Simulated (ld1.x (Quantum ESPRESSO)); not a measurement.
**Plane-wave convergence, TM potential for Ca (Z = 20)**

- Element: calcium
- Generator: ld1.x (Quantum ESPRESSO) 7.5
- Type: norm-conserving Troullier–Martins (Kleinman–Bylander form)
- Functional: PBE
- Relativity: scalar-relativistic
- Frozen core: [Ne]
- Valence charge: 10
- Reference configuration: 3s2 3p6 3d0 4s0 4p0 (charge +2)
- Partial waves: 3s (bound): rc 1.40 bohr; 3p (bound): rc 1.95 bohr; 3d (bound, empty): rc 2.70 bohr
- Local potential: all-electron potential smoothed inside 1.15 bohr (lloc = -1)
- Core correction: Bessel-smoothed model core inside 0.75 bohr

The pseudo-atom Hamiltonian at the reference potential is diagonalised in spherical Bessel functions j_l(qr) that vanish at 20 bohr, with q² up to the cutoff. All-electron valence levels (Ry): 3s -4.5743, 4s -1.0686, 3p -3.1648, 4p -0.7838, 3d -1.1711.

Problem. How do the lowest levels (Ry) of each channel move with the cutoff, and are there ghosts?

Solution.

| cutoff (Ry) | s #1 | s #2 | s #3 | p #1 | p #2 | d #1 | f #1 | Σ f·Δε (mRy) |
| --- | --- | --- | --- | --- | --- | --- | --- | --- |
| 8 | -4.4165 | -1.0679 | -0.4354 | -2.5918 | -0.6848 | -0.7646 | -0.2648 | 3753.9 |
| 18 | -4.4775 | -1.0757 | -0.4380 | -3.1195 | -0.7745 | -1.1032 | -0.2651 | 465.4 |
| 30 | -4.5534 | -1.0805 | -0.4389 | -3.1641 | -0.7853 | -1.1693 | -0.2651 | 45.9 |
| 50 | -4.5679 | -1.0816 | -0.4392 | -3.1647 | -0.7858 | -1.1711 | -0.2651 | 13.4 |
| 70 | -4.5723 | -1.0838 | -0.4399 | -3.1648 | -0.7858 | -1.1711 | -0.2651 | 4.0 |
| 110 | -4.5740 | -1.0845 | -0.4402 | -3.1648 | -0.7858 | -1.1711 | -0.2651 | 0.5 |
| 400 | -4.5743 | -1.0845 | -0.4402 | -3.1648 | -0.7858 | -1.1711 | -0.2651 | 0.0 |

Result: no extra level below or beside the all-electron valence levels (s, p, d, f tested); 10 mRy is reached at 60 Ry and 1 mRy at 90 Ry.

Its largest configuration-test error is +498 meV.

The run behind this took 3.7 s of wall time on one thread (processor not recorded).
